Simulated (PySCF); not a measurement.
B(Cl)(H)(SeH) (BClH₂Se), SMILES [SeH]BCl. Heavy atoms are numbered as in [BH:1]([Cl:2])[SeH:4]. Hydrogens are named by the atom that carries them.

Coordinates come from a B3LYP-D3(BJ)/def2-TZVP optimisation. Other conformers were not sampled.

All values below come from M06-2X/def2-TZVPD in PySCF.

Mulliken values depend strongly on the basis, most of all with diffuse functions as here. ESP charges are fitted to the potential on shells at 1.4 to 2.0 van der Waals radii. Atomic charges (e), one atom of each kind:

| atom | ESP fit | IAO | meta-Löwdin | Mulliken |
|---|---|---|---|---|
| B1 (BH) | -0.02 | -0.10 | -0.09 | 0.44 |
| Cl2 | -0.08 | -0.06 | -0.06 | -0.24 |
| H on B1 | 0.07 | ___ | 0.03 | 0.02 |
| Se4 (SeH) | -0.11 | ___ | 0.06 | -0.35 |
| H on Se4 | 0.14 | ___ | 0.07 | 0.13 |

**Question.** Some entries are withheld; supply them. (An estimate is asked for; the answer gives what the named calculation found.)

**Answer.** 
- H on B1, IAO: 0.03
- Se4 (SeH), IAO: 0.07
- H on Se4, IAO: 0.06
